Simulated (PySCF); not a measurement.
B3LYP has the VWN-RPA correlation part, as in Gaussian. 

```xyz
15

C     -0.2418     1.2247    -1.2686
Si    -0.1875     0.0822     0.2214
C     -0.9562    -1.5716    -0.1796
C      1.5921    -0.1257     0.7856
O     -1.1279     0.7023     1.4686
H      0.3323     0.8033    -2.1098
H      0.1885     2.2130    -1.0389
H     -1.2776     1.3784    -1.6094
H     -0.9411    -2.2313     0.7017
H     -0.4157    -2.0776    -0.9947
H     -2.0051    -1.4478    -0.4903
H      2.2076    -0.5775    -0.0092
H      2.0511     0.8414     1.0475
H      1.6509    -0.7780     1.6708
H     -0.8695     1.5643     1.8050
```

Charge 0, multiplicity 1.

Q: Give the Mulliken and meta-Löwdin atomic charges from B3LYP-D3(BJ)/def2-SVP // PBE0-D3(BJ)/def2-SVP in PySCF.

A: 
| atom | Mulliken (e) | meta-Löwdin (e) |
|---|---|---|
| C1 | -0.23 | -0.56 |
| Si2 | 0.55 | 1.12 |
| C3 | -0.21 | -0.55 |
| C4 | -0.23 | -0.56 |
| O5 | -0.39 | -0.71 |
| H6 | 0.04 | 0.11 |
| H7 | 0.03 | 0.10 |
| H8 | 0.04 | 0.11 |
| H9 | 0.04 | 0.11 |
| H10 | 0.03 | 0.10 |
| H11 | 0.04 | 0.11 |
| H12 | 0.04 | 0.11 |
| H13 | 0.03 | 0.10 |
| H14 | 0.04 | 0.11 |
| H15 | 0.18 | 0.32 |
